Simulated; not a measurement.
`BCB(C)Cl` + `CC(F)(F)Cl` → `BC(C)(F)Cl` + `CB(Cl)CF`  (formal exchange of groups at a B–C bond)

Program: an electronic-structure code. Geometries: PBE0-D4/def2-TZVP. ΔE: electronic, gas phase. CCSD(T)/CBS adds triple-zeta CCSD(T) − MP2 to the extrapolated MP2 energy (def2 sets, frozen cores). DFT in def2-TZVPP. Each species was taken in one conformer, which may not be the lowest. Close contacts that the SMILES don't draw, and that count in the energies: Cl···B 2.08 Å in `BC(C)(F)Cl`.

`BCB(C)Cl`:

Cartesian coordinates in Å:
```
B -0.173 1.201 1.364
C 0.874 0.697 0.335
B 0.073 -0.006 -0.810
C -0.494 -1.453 -0.715
Cl -0.206 0.899 -2.304
H -0.412 2.366 1.487
H -0.786 0.415 2.029
H 1.443 -0.110 0.817
H 1.525 1.485 -0.042
H -0.512 -1.841 0.305
H -1.489 -1.542 -1.158
H 0.158 -2.111 -1.306
```

`CC(F)(F)Cl`:

Z-matrix (Å, degrees):
```
C
C 1 1.499
H 1 1.088 2 109.7
H 1 1.089 2 109.7 3 -120.5
H 1 1.091 2 108.3 3 119.8
F 2 1.343 1 111.0 3 -179.1
F 2 1.343 1 111.0 3 -60.4
Cl 2 1.781 1 112.0 3 60.2
```

`BC(C)(F)Cl`:

```xyz
10

B    -1.267    0.364    0.652
C    -0.216   -0.078   -0.401
C     1.263    0.040   -0.295
F    -0.593   -0.210   -1.678
Cl   -0.810   -1.666    0.556
H    -0.868    0.763    1.703
H    -2.394    0.509    0.295
H     1.574    0.022    0.748
H     1.768   -0.749   -0.853
H     1.543    1.006   -0.728
```

`CB(Cl)CF`:

Cartesian coordinates in Å:
```
C -0.494 -0.935 -0.916
B 0.533 -0.040 -0.181
Cl 2.244 -0.058 -0.597
C 0.147 0.935 0.985
F -1.209 0.913 1.281
H -0.920 -1.641 -0.193
H -1.344 -0.331 -1.250
H -0.086 -1.494 -1.757
H 0.427 1.966 0.731
H 0.703 0.683 1.897
```

CCSD(T)/CBS gives +14.6 kcal/mol.

Q: Another level gave +13.3 kcal/mol. Which?
A. ωB97X-V/def2-TZVPP
B. PBE/def2-TZVPP
C. HF/def2-TZVPP
D. r2SCAN/def2-TZVPP

A: D. r2SCAN 13.3, PBE 10.7, ωB97X-V 15.1, HF/def2-TZVPP 18.9 kcal/mol.

Largest T1 diagnostic among the species: 0.012.

From PBE to PBE0 (25 % exact exchange), in def2-TZVPP and without D4, ΔE moves by +2.4 kcal/mol. In def2-TZVPP, CCSD(T) changes the Hartree–Fock value by −4.1 kcal/mol (the triples alone add −1.0 kcal/mol) and MP2 changes it by −3.4 kcal/mol.

CCSD(T)/CBS has its own doubt, a few kJ/mol and more with outer-core shells, so smaller differences from it don't rank the levels.

Wall times of runs on species here (8 to 12 atoms): PBE0-D4/def2-TZVPP single point (4 runs), 2.1 to 3.1 s each; wB97X-V/def2-TZVPP single point (4 runs), 4.8 to 8.5 s each; PBE0-D4/def2-TZVP relaxation (4 runs), 14 to 60 s each; CCSD(T)/def2-TZVPP single point (4 runs), 50 s to 2.7 min each; PBE0-D4/def2-TZVP vibrational analysis (3 runs), 76 s to 2.3 min each. They ran on 4 threads of various Arm Neoverse and Intel Xeon processors (where recorded). Some hosts were shared, and the program was a development build.
